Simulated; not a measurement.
Reaction (ligand exchange at a Ge–S bond): `[CH3][GeH]([SiH3])[SH]` + PH₃ → `[CH3][GeH]([SiH3])[PH2]` + H₂S

Isolated molecules relaxed with PBE0-D4/def2-TZVP; ΔE leaves out vibrations. CCSD(T)/CBS is the MP2 limit (def2-TZVPP, def2-QZVPP) plus CCSD(T) − MP2 in def2-TZVPP, frozen cores. This one scheme is used for every species. DFT in def2-TZVPP. For Ge outer-core shells are correlated without core-valence functions, which leaves a few kJ/mol of doubt a bond. Scalar relativity is left out up to krypton. Each species was taken in one conformer, which may not be the lowest.

Question: Is it downhill or uphill in electronic energy at CCSD(T)/CBS, and by how much? (Best estimate.)

Answer: Computed: Uphill: ΔE = +20.6 kJ/mol.

Question: What do these levels give: r2SCAN-D4, ωB97M-V, MP2/def2-TZVPP, CCSD/def2-TZVPP, CCSD(T)/def2-TZVPP, HF/CBS(def2)? (An estimate is asked.)

Answer: the program gave: r2SCAN-D4 21.0, ωB97M-V 23.0, MP2/def2-TZVPP 22.0, CCSD/def2-TZVPP 22.1, CCSD(T)/def2-TZVPP 21.1, HF/CBS(def2) 31.9 kJ/mol.

Largest T1 diagnostic among the species: 0.013.

In def2-TZVPP, CCSD(T) changes the Hartree–Fock value by −10.9 kJ/mol (the triples alone add −1.1 kJ/mol) and MP2 changes it by −10.0 kJ/mol.

Wall-clock times of runs on species here (3 to 13 atoms): B97M-V/def2-TZVPP single point (2 runs), 0.55 to 2.4 s each on 2 threads; CCSD(T)/def2-TZVPP single point (4 runs), 0.3 s to 4.5 min each on 2 to 4 threads. They ran on AMD EPYC 7R43 or Arm Neoverse V2 (where recorded). Some hosts were shared, and the program was a development build.
